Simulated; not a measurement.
The gradient vanishes at this geometry of CH5Si2 (charge -1) (point group Cs).

```xyz
8

C      0.6324    -0.6850    -0.4993
Si     2.2556    -0.2832     0.1261
Si    -0.8964     0.1726     0.0031
H      0.5339    -1.4988    -1.2306
H      1.8187     0.8856     1.0798
H     -0.9421     1.6592    -0.2831
H     -1.2404     0.0973     1.4764
H     -2.1618    -0.3476    -0.6726
```
Charge -1, spin multiplicity 1.

Problem. Is this stationary point a minimum or a saddle point for PBE-D3(BJ)/def2-TZVPD, restricted? Give the evidence from the Hessian.

Solution. First-order saddle, 64i cm⁻¹. Harmonic wavenumbers (cm⁻¹): 64i, 160, 300, 562, 635, 647, 725, 826, 892, 906, 916, 931 (the lowest ones). The lowest imaginary mode moves mainly H8, H7, H6, H4, H5. Stepping along it and relaxing lowers the energy by 0.57 kcal/mol: the bonds are kept (that point against this one: another conformation, H–Si–C–Si torsions 0/121° against 0/60/61/180°), and the point group is then Cs (minimum). The finite-difference Hessian keeps the D3 coordination weights fixed. Another start of this set ends 5.97 kcal/mol lower than the final point ([H]/[Si-]=[SiH]/C; Cs).
